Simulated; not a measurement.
Kinetic energies: the exact non-interacting value of the Kohn-Sham orbitals and orbital-free approximations, as 100 (|E| - |E exact|)/|E exact|, negative where the magnitude is too small. Species: Ne3+ [He] 2s2 2p3; Rf3+ [Rn] 5f14 7s1. Method: non-relativistic Kohn-Sham, LDA (Slater exchange, Perdew-Wang correlation), spin-polarised, spherical densities, point nucleus; computed with a radial shooting solver on a logarithmic mesh with Libxc functionals. Every spin shell is full or empty, so the densities are truly spherical. Functionals are evaluated on that one density, not self-consistently.

functional          Ne3+     Rf3+
exact (hartree)  123.207  34320.1
Thomas-Fermi       -8.64    -4.23
von Weizsacker    -24.58   -67.62
TF + vW           +66.78   +28.15
TF + vW/9          -0.26    -0.63
TF + vW/5          +6.44    +2.25
LC94               +0.10    +0.04
APBEK              +0.18    +0.05
revAPBEK           +0.74    +0.17
Perdew 92          -0.24    -0.62
Thakkar            +0.09    -0.84
Pearson            -2.78    -0.76
LKT               +41.19   +14.42
PG1               +34.64   +11.21
DePristo-Kress     -0.52    -0.20
Ernzerhof          +1.06    -0.45

Run times: of two timed runs behind this, the shorter took 0.08 s of wall time and the longer 0.36 s, on one thread (processor not recorded).
